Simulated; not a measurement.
```yaml
crystal:
  periodic: [false, false, false]
  atoms:
    - {symbol: O, position_ang: [-1.637496, -0.505488, 0.006790]}
    - {symbol: Hf, position_ang: [0.212530, -0.103107, -0.187041]}
    - {symbol: O, position_ang: [1.115468, -0.932721, -1.634858]}
    - {symbol: Se, position_ang: [0.384219, 2.475805, -0.461639]}
    - {symbol: Se, position_ang: [1.513190, -0.932540, 1.899564]}
    - {symbol: H, position_ang: [-2.488981, -0.931729, 0.006177]}
    - {symbol: H, position_ang: [1.367317, -1.390057, -2.431358]}
    - {symbol: H, position_ang: [-0.997499, 2.584989, 0.032266]}
    - {symbol: H, position_ang: [0.531254, -0.265172, 2.770100]}
basis:
  gaussian: {orbitals: x2c-TZVPPall, fitting: {mean_field: def2-universal-jkfit}}
magnetization: {spin_polarized: true, initial_magnetization: 1}
hamiltonian: {xc: {name: SVWN5}}
```

```sh
$ dft run in.yaml --threads 4 --pin off --events-out ev --progress --plain --max-ram 10444MiB
```

Q: How does the program answer? (An estimate is asked.)

A: The calculation gave: The program refused the input.
```
Error: a molecule whose nuclei and cores have a total charge of 160 cannot have a net charge of 0 together with 1 unpaired electrons
```
